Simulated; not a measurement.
Born–Oppenheimer molecular dynamics of AlBH8Si2 (12 atoms, charge 0, multiplicity 1). It starts from a relaxed structure.

Method: UKS PBE0-D4/STO-3G.

```yaml
ensemble: NVT, Nosé–Hoover chain
time_step: 0.5 fs
steps_asked: 136
set_temperature: 700 K
thermostat: time constant 50 fs, chain length 3
seed: 492484
```

First frame:

```xyz
12
Properties=species:S:1:pos:R:3
Al -1.588 1.468 -0.342
B -0.134 0.126 -0.028
Si -0.086 -0.964 1.599
Si 1.300 -0.156 -1.333
H -2.822 1.095 -1.114
H -1.465 2.871 0.186
H 0.469 -2.285 1.406
H -1.372 -1.129 2.239
H 0.766 -0.284 2.552
H 1.547 0.979 -2.193
H 0.894 -1.247 -2.194
H 2.567 -0.531 -0.745
```

**Question.** What does the run give?

**Answer.** The run went to its last step.

| Item | Value |
| --- | --- |
| steps done | 136 |
| time covered | 68 fs |
| mean temperature over the second half | 411 K |
| spread of the potential energy over the second half | 7.2 meV per atom |
| mean potential energy of the second half above the start | 50.6 meV per atom |

The conserved energy stayed within 0.15 meV per atom of its start (net change 0.096 meV per atom), so the integration is sound. The mean temperature of the second half is 41 % below the set value. A run of 0.068 ps of so small a system gives no equilibrium averages. Limits of this set-up: minimal basis.

**Question.** What happens to the structure?

**Answer.** The same pairs are bonded in the first frame and the last. Pairs count as bonded within 1.25 times the sum of covalent radii (0.12 Å more for H–H). Another seed would give other details.

**Question.** How do temperature and energy run in time?

**Answer.** 
```
time (fs)  T (K)  potential energy less start (eV)  conserved less start (meV/atom)
      0.0    700                             0.000                             0.00
      3.0    539                             0.209                             0.09
      6.0    352                             0.452                             0.07
      9.0    203                             0.647                             0.14
     12.0    302                             0.522                             0.06
     15.0    388                             0.417                             0.07
     18.0    374                             0.444                             0.05
     21.0    244                             0.622                             0.12
     24.0    251                             0.620                             0.11
     27.0    418                             0.418                             0.08
     30.0    575                             0.238                             0.05
     33.0    544                             0.305                             0.06
     36.0    370                             0.553                             0.10
     39.0    228                             0.754                             0.13
     42.0    246                             0.743                             0.12
     45.0    381                             0.589                             0.08
     48.0    444                             0.534                             0.08
     51.0    404                             0.613                             0.11
     54.0    359                             0.695                             0.13
     57.0    417                             0.643                             0.11
     60.0    507                             0.554                             0.11
     63.0    561                             0.511                             0.09
     66.0    537                             0.569                             0.13
```

The run took 6.5 min on 1 thread of Intel(R) Xeon(R) Platinum 8488C (Sapphire Rapids) (shared host), peak memory 0.22 GiB.
